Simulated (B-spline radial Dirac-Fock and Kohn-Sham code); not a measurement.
Calculated with a B-spline atomic structure program, using independent-particle radiative and Coulomb Auger rates from relativistic LDA hole-state orbitals, with Dirac-Fock energies. Free neutral atoms.

Q: Order these holes by fluorescence yield, smallest first.
A. Ru K (1s)
B. Zr L2 (2p1/2)
C. Sg M5 (3d5/2)
D. As L3 (2p3/2)
E. Rb L2 (2p1/2)

A: D (0.0155), E (0.0226), B (0.0302), C (0.0771), A (0.794).
